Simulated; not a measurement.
Redistribution: C2H3F3 + C3H6I2 → C2H3F2I + C3H6FI

Species: C2H3F3 (1,1,2-trifluoroethane) `FCC(F)F`, singlet; C3H6I2 (1,2-diiodopropane) `CC(I)CI`, singlet; C2H3F2I `FCC(F)I`, singlet; C3H6FI `CC(I)CF`, singlet. The partners trade F for I; both sit on C, so the bond types are kept.

Shapes, held fixed at every level: PBE0-D4/def2-TZVP. Flexible molecules stand in one conformer, not always the lowest. Programs: an electronic-structure code. Electronic energies: no zero-point or thermal term.

```
               level                    kind  ΔE (kJ/mol)  less CCSD(T)/def2-TZVPP
       HF/def2-TZVPP            Hartree–Fock        +51.7                     +1.6
   PBE-D4/def2-TZVPP                     GGA        +42.5                     -7.6
r2SCAN-D4/def2-TZVPP                meta-GGA        +44.6                     -5.5
 B3LYP-D4/def2-TZVPP           global hybrid        +44.5                     -5.6
  wB97M-V/def2-TZVPP  range-separated hybrid        +44.9                     -5.2
      MP2/def2-TZVPP     perturbation theory        +55.1                     +5.0
  CCSD(T)/def2-TZVPP   coupled cluster or CI        +50.1                      0.0
```

The highest level, CCSD(T)/def2-TZVPP, gives ΔE = +50.1 kJ/mol; the levels span +42.5 to +55.1. The column of differences is taken from that level and isn't an error. No measured value is set beside it here. For atoms past krypton def2 sets carry core potentials with scalar relativity. Outer-core shells of I are correlated in most correlated rows, in sets that cover them unevenly.

Time and hardware: 23 timed runs behind this (inputs of 8 to 11 atoms) took 1.4 s to 5.7 min of wall time each (median 5.5 s), on 2 to 4 threads of various AMD EPYC and Arm Neoverse processors (where recorded), plus one NVIDIA H100 GPU for 6 of the runs. Some hosts and some GPUs were shared, and the program was a development build.
